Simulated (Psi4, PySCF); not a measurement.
Here is a job for PySCF.
```python
from pyscf import gto, scf, dft

mol = gto.M(
    atom='''
Al    1.339603   -0.037544   -0.022902
Al   -1.339603    0.037544    0.022902
N     0.038978    1.403019   -0.020033
H     0.041657    2.001721   -0.844829
H     0.070192    2.024234    0.787344
F     2.126853   -0.038813    1.419935
F     2.075949   -0.078974   -1.491787
N    -0.038978   -1.403019    0.020033
H    -0.070192   -2.024234   -0.787344
H    -0.041657   -2.001721    0.844829
F    -2.075949    0.078974    1.491787
F    -2.126853    0.038813   -1.419935
''',
    basis='sto-3g',
    charge=0,
    spin=0,
    verbose=4,
)

mf = dft.RKS(mol)
mf.xc = 'wb97x'
mf.grids.atom_grid = (99, 590)
mf.grids.prune = None
mf.kernel()
```

Task: Convert this to an input for Psi4.

Result: One answer among several that fit: 
```
memory 2 GB

molecule mol {
0 1
  Al    1.339603   -0.037544   -0.022902
  Al   -1.339603    0.037544    0.022902
  N     0.038978    1.403019   -0.020033
  H     0.041657    2.001721   -0.844829
  H     0.070192    2.024234    0.787344
  F     2.126853   -0.038813    1.419935
  F     2.075949   -0.078974   -1.491787
  N    -0.038978   -1.403019    0.020033
  H    -0.070192   -2.024234   -0.787344
  H    -0.041657   -2.001721    0.844829
  F    -2.075949    0.078974    1.491787
  F    -2.126853    0.038813   -1.419935
}

set basis sto-3g
set reference rks
set scf_type pk
set puream true
set d_convergence 1e-8
set dft_radial_points 99
set dft_spherical_points 590

energy('wb97x')
print_variables()
```

Both were run: PySCF gave -983.321998 Eh and Psi4 -983.322003 Eh, 0.005 mEh apart.
